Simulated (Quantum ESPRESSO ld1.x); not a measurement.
Pu II, configuration [Rn] 5f6 7s1.

Calculated with ld1.x of Quantum ESPRESSO 7.5: scalar-relativistic Kohn-Sham, LDA (Slater exchange, VWN5 correlation), spin-polarised, spherical densities, point nucleus; open shells are filled with parallel spins first.

Energy parts (hartree):
| part | energy |
|---|---|
| total | -29556.420 |
| kinetic | 35134.726 |
| electron-nucleus | -75168.963 |
| Hartree | 10954.329 |
| exchange-correlation | -476.512 |

Orbitals (lengths in bohr, moments of r in powers of bohr; r(90%) holds 90 % of the orbital's charge):
[
 {"orbital": "1s up", "occ.": "1", "eigenvalue (hartree)": "-4495.39", "r(90%)": "0.0245"},
 {"orbital": "1s down", "occ.": "1", "eigenvalue (hartree)": "-4495.39", "r(90%)": "0.0245"},
 {"orbital": "2s up", "occ.": "1", "eigenvalue (hartree)": "-847.629", "r(90%)": "0.0867"},
 {"orbital": "2s down", "occ.": "1", "eigenvalue (hartree)": "-847.628", "r(90%)": "0.0867"},
 {"orbital": "2p up", "occ.": "3", "eigenvalue (hartree)": "-698.441", "r(90%)": "0.0851"},
 {"orbital": "2p down", "occ.": "3", "eigenvalue (hartree)": "-698.440", "r(90%)": "0.0851"},
 {"orbital": "3s up", "occ.": "1", "eigenvalue (hartree)": "-215.598", "r(90%)": "0.210"},
 {"orbital": "3s down", "occ.": "1", "eigenvalue (hartree)": "-215.578", "r(90%)": "0.210"},
 {"orbital": "3p up", "occ.": "3", "eigenvalue (hartree)": "-174.439", "r(90%)": "0.221"},
 {"orbital": "3p down", "occ.": "3", "eigenvalue (hartree)": "-174.418", "r(90%)": "0.221"},
 {"orbital": "3d up", "occ.": "5", "eigenvalue (hartree)": "-140.024", "r(90%)": "0.208"},
 {"orbital": "3d down", "occ.": "5", "eigenvalue (hartree)": "-140.007", "r(90%)": "0.208"},
 {"orbital": "4s up", "occ.": "1", "eigenvalue (hartree)": "-55.7087", "r(90%)": "0.442"},
 {"orbital": "4s down", "occ.": "1", "eigenvalue (hartree)": "-55.6932", "r(90%)": "0.442"},
 {"orbital": "4p up", "occ.": "3", "eigenvalue (hartree)": "-42.2831", "r(90%)": "0.482"},
 {"orbital": "4p down", "occ.": "3", "eigenvalue (hartree)": "-42.2688", "r(90%)": "0.482"},
 {"orbital": "4d up", "occ.": "5", "eigenvalue (hartree)": "-29.2289", "r(90%)": "0.512"},
 {"orbital": "4d down", "occ.": "5", "eigenvalue (hartree)": "-29.2132", "r(90%)": "0.512"},
 {"orbital": "4f up", "occ.": "7", "eigenvalue (hartree)": "-15.5320", "r(90%)": "0.526"},
 {"orbital": "4f down", "occ.": "7", "eigenvalue (hartree)": "-15.5101", "r(90%)": "0.526"},
 {"orbital": "5s up", "occ.": "1", "eigenvalue (hartree)": "-12.6417", "r(90%)": "0.902"},
 {"orbital": "5s down", "occ.": "1", "eigenvalue (hartree)": "-12.5720", "r(90%)": "0.900"},
 {"orbital": "5p up", "occ.": "3", "eigenvalue (hartree)": "-8.44221", "r(90%)": "1.03"},
 {"orbital": "5p down", "occ.": "3", "eigenvalue (hartree)": "-8.35344", "r(90%)": "1.02"},
 {"orbital": "5d up", "occ.": "5", "eigenvalue (hartree)": "-4.15356", "r(90%)": "1.23"},
 {"orbital": "5d down", "occ.": "5", "eigenvalue (hartree)": "-4.04612", "r(90%)": "1.23"},
 {"orbital": "5f up", "occ.": "6", "eigenvalue (hartree)": "-0.34159", "r(90%)": "2.30"},
 {"orbital": "5f down", "occ.": "0", "eigenvalue (hartree)": "-0.23345", "r(90%)": "2.47"},
 {"orbital": "6s up", "occ.": "1", "eigenvalue (hartree)": "-2.07754", "r(90%)": "2.01"},
 {"orbital": "6s down", "occ.": "1", "eigenvalue (hartree)": "-1.96633", "r(90%)": "2.03"},
 {"orbital": "6p up", "occ.": "3", "eigenvalue (hartree)": "-1.08854", "r(90%)": "2.56"},
 {"orbital": "6p down", "occ.": "3", "eigenvalue (hartree)": "-0.99927", "r(90%)": "2.60"},
 {"orbital": "7s up", "occ.": "1", "eigenvalue (hartree)": "-0.35332", "r(90%)": "5.28"},
 {"orbital": "7s down", "occ.": "0", "eigenvalue (hartree)": "-0.30960", "r(90%)": "5.55"}
]

The highest occupied level is 5f up at -9.295 eV. For comparison, the ionisation energy in NIST's Atomic Spectra Database is 11.5 eV (semi-empirical). In exact Kohn-Sham theory the highest level is minus the ionisation energy, but local and semilocal functionals leave it too shallow, through self-interaction and a potential that decays too fast; potentials with the right tail come closer. Spin moment in Bohr magnetons: 7. Summed over all electrons, <r^2> = 72.95 bohr^2, which gives a Langevin (diamagnetic) susceptibility term of -57.8 x 10^-6 cm^3/mol. The density falls to 0.001 e/bohr^3 at r = 4.54 bohr.

Beside tabulated values, note that scalar-relativistic runs lack spin-orbit coupling.

Cost: the calculation behind this needed 1.4 s of wall time on one thread (processor not recorded).
